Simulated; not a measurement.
Input (CCSD(T)/STO-3G):

Input:
```yaml
crystal:
  periodic: [false, false, false]
  atoms:
    - {symbol: C, position_ang: [-1.52999959, 0.22163248, 0.02102270]}
    - {symbol: C, position_ang: [-0.67327963, -0.97806655, 0.27994281]}
    - {symbol: C, position_ang: [0.54688804, -0.01274770, 0.36309401]}
    - {symbol: C, position_ang: [-0.36909082, 1.15819031, -0.10322201]}
    - {symbol: N, position_ang: [1.63428166, -0.33107081, -0.54838567]}
    - {symbol: H, position_ang: [-2.59357930, 0.34687099, -0.12509569]}
    - {symbol: H, position_ang: [-0.58865251, -1.66898868, -0.56864647]}
    - {symbol: H, position_ang: [-0.88918391, -1.56953415, 1.17578593]}
    - {symbol: H, position_ang: [0.86478547, 0.12858318, 1.40342940]}
    - {symbol: H, position_ang: [-0.37314859, 2.05447819, 0.52577327]}
    - {symbol: H, position_ang: [-0.14195043, 1.46811021, -1.13132502]}
    - {symbol: H, position_ang: [2.10412626, -1.18300848, -0.26053526]}
    - {symbol: H, position_ang: [2.33052341, 0.40693318, -0.54571149]}
basis:
  gaussian:
    orbitals: STO-3G
magnetization: {spin_polarized: true, initial_magnetization: 1}
correlation: {method: ccsd_t, electrons: outside_noble_gas}
```

Output:

```
Functional definition: HF
integrals: 0.01 GiB planned
465 factors; integrals over basis functions are off by at most 3.4e-5 eV
mean field: 0.09 GiB planned
mean field evaluation 1: about -5656.5111 eV, gradient 1.3e1 eV
mean field evaluation 2: about -5656.8260 eV, gradient 1.3e1 eV
mean field evaluation 4: about -5658.3888 eV, gradient 1.4e0 eV
mean field evaluation 8: about -5658.4180 eV, gradient 2.2e-2 eV
mean field evaluation 16: about -5658.1110 eV, gradient 5.6e-1 eV
mean field -5658.41799847 eV, -207.9430260303 hartree, gradient 3.0e-6 eV, S^2 0.768843; 0 other end points of the search recorded, 0 dependent functions left out
5 core orbitals not correlated
reference -5658.41799847 eV, -207.9430260303 hartree; 15, 14 occupied and 13, 14 virtual orbitals, 465 factors
second order -6.24651424 eV of doubles, -0.00000000 eV of singles
coupled cluster: 0.08 GiB planned
cycle   1  -7.60643309 eV  change    -1.4e0 eV  update   8.1e-2
cycle   2  -8.22672499 eV  change   -6.2e-1 eV  update   3.2e-2
cycle   3  -8.28386075 eV  change   -5.7e-2 eV  update   8.7e-3
cycle   4  -8.29029304 eV  change   -6.4e-3 eV  update   3.4e-3
cycle   5  -8.29171582 eV  change   -1.4e-3 eV  update   1.4e-3
cycle   6  -8.29159478 eV  change    1.2e-4 eV  update   4.5e-4
cycle   7  -8.29162360 eV  change   -2.9e-5 eV  update   1.7e-4
cycle   8  -8.29169115 eV  change   -6.8e-5 eV  update   6.7e-5
cycle   9  -8.29168870 eV  change    2.5e-6 eV  update   3.0e-5
perturbative correction -0.06914058 eV, -0.0025408694 hartree
Total energy: -5666.77882774 eV, -208.2502808390 hartree
```

It need not be the lowest isomer of its formula.
